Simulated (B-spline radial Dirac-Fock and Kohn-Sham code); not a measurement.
X-ray scattering factor of Tm⁺

System: thulium as Tm⁺ in the configuration [Xe] 4f12 5d1 6s1 (an excited configuration).

Method: Dirac-Fock orbitals of the configuration average with a finite nucleus. Computed with a radial B-spline solver. f₀ is the Fourier transform of the spherical electron density, S the Waller-Hartree incoherent function, and s = sin θ/λ.

| s (Å⁻¹) | f₀ | S |
| --- | --- | --- |
| 0 | 68.000 | 0.000 |
| 0.04 | 67.367 | 0.824 |
| 0.06 | 66.628 | 1.688 |
| 0.07 | 66.176 | 2.175 |
| 0.09 | 65.140 | 3.195 |
| 0.11 | 63.974 | 4.235 |
| 0.14 | 62.073 | 5.798 |
| 0.18 | 59.386 | 7.880 |
| 0.23 | 55.932 | 10.409 |
| 0.3 | 51.153 | 13.695 |
| 0.38 | 46.087 | 17.129 |
| 0.48 | 40.604 | 20.916 |
| 0.61 | 34.759 | 25.022 |
| 0.77 | 29.039 | 29.291 |
| 0.98 | 23.458 | 34.112 |
| 1.25 | 18.882 | 39.390 |
| 1.59 | 15.608 | 44.774 |
| 2.02 | 12.724 | 49.561 |
| 2.56 | 9.563 | 53.492 |
| 3.26 | 6.729 | 56.946 |
| 4.14 | 5.092 | 59.915 |
| 5.27 | 4.069 | 62.426 |
| 6.7 | 2.982 | 64.367 |

f₀ starts at the number of electrons, 68, and has fallen to half at s ≈ 0.63 Å⁻¹. The sum of ⟨r²⟩ over the electrons is 55.39 bohr².
